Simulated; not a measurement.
Rf II, configuration [Rn] 5f14 6d1 7s2 (the NIST ground configuration). All-electron calculation, scalar-relativistic Kohn-Sham, PBEsol, spin-polarised, spherical densities, finite nucleus; open shells are filled with parallel spins first (spin-orbit coupling, left out, can overturn this in heavy ions); Fermi nuclear charge, rms radius 5.95 fm (estimated from 0.836 A^(1/3) + 0.57 fm); hard spherical wall at 2 bohr. Program: a radial shooting solver on a logarithmic mesh with Libxc functionals.

Normalised radial functions P(r) = r R(r), r in bohr:

```
   r/bohr * 7s up (the largest magnitude, 1.2, reaches the edge; | marks zero)
 0.001223                             |  *
 0.001592                             |  *
 0.002073                             |   *
 0.002699                             |   *
 0.003515                             |   *
 0.004576                             |   *
 0.005959                             |   *
 0.007759                             |  *
   0.0101                             |*
  0.01316                            *|
  0.01713                          *  |
  0.02231                        *    |
  0.02905                       *     |
  0.03782                        *    |
  0.04925                            *|
  0.06413                             |    *
   0.0835                             |       *
   0.1087                             |     *
   0.1427                          *  |
   0.1858                  *          |
    0.242                     *       |
   0.3151                             |     *
   0.4103                             |               *
   0.5343                             |     *
   0.6957              *              |
   0.9059        *                    |
     1.18                             | *
    1.536                             |                          *
        2                             *
```

7s up: eigenvalue 145.50 eV, 6 radial nodes at r = 0.0121, 0.0514, 0.133, 0.286, 0.579, 1.16 bohr, <r> = 1.24 bohr, 90 % of the charge inside 1.73 bohr.

Time and hardware: the run behind this took 0.37 s of wall time on one thread (processor not recorded).
